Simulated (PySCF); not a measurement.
Rn⁴²⁺: ionisation energy

Rn⁴²⁺ [Kr] 4d8 (3F) → Rn⁴³⁺ [Kr] 4d7 (4F), as a difference of total energies. Computed with PySCF 2.14 in an uncontracted even-tempered set (18 s from 4.7 bohr⁻², ratio 2.5; 12 p from 6.1 bohr⁻², ratio 2.5; 9 d from 6.1 bohr⁻², ratio 2.5; 4 f from 30 bohr⁻², ratio 2.7; 3 g from 45 bohr⁻², ratio 2.7), with the non-relativistic Hamiltonian (point nucleus). Correlated levels: outer shells: [Ar] 3d10 frozen; virtual orbitals above 40 to 60 times the deepest correlated orbital energy dropped. The calculations carry no spin-orbit coupling.

```tsv
method	ionisation energy (eV)
UHF	2167.8
LDA	2170.0
PBE	2169.8
PBE0	2169.9
r2SCAN	2170.2
M06-L	2170.9
MN15	2171.4
MP2 (outer shells)	2168.1
SCS-MP2 (outer shells)	2168.1
```

Spin-orbit coupling is strong in these open shells (close to jj coupling). The scalar numbers leave it out and a first-order estimate fails, so it can dominate the gap to the real levels.

All relativistic terms are absent from these numbers, so their closeness to the reference says little about the methods.

For comparison: 2158 ± 4 eV (theoretical estimate listed by NIST; NIST Atomic Spectra Database, ionization energies).
